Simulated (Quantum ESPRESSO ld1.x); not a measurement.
Task: The radon ion Rn12+, configuration [Xe] 4f14 5d4 6s2 (not the ground configuration). Method: scalar-relativistic Kohn-Sham, LDA (Slater exchange, Perdew-Zunger correlation), spin-unpolarised, spherical densities, point nucleus; computed with ld1.x of Quantum ESPRESSO 7.5. Some entries of the table are withheld. Estimate them.

orbital,occ.,eigenvalue (hartree),<1/r> (bohr^-1),r(max) (bohr)
1s,2,-3630.96,109.4,0.0091
2s,2,-668.021,25.73,0.054
2p,6,-567.699,22.18,0.045
3s,2,-169.967,9.521,0.150
3p,6,-141.613,8.504,0.152
3d,10,-114.487,7.951,0.124
4s,2,-46.6044,4.132,0.337
4p,6,-37.3083,(1),(2)
4d,10,-27.1181,3.327,0.363
4f,14,-15.9998,2.971,0.319
5s,2,-15.0859,1.848,0.710
5p,6,-12.2119,1.625,0.782
5d,4,-8.91819,1.377,0.888
6s,2,-6.84015,0.9385,1.40

Result: 
(1) 4p <1/r> (bohr^-1): 3.685
(2) 4p r(max) (bohr): 0.357

Cost: the run behind this took 0.72 s on one thread (processor not recorded).
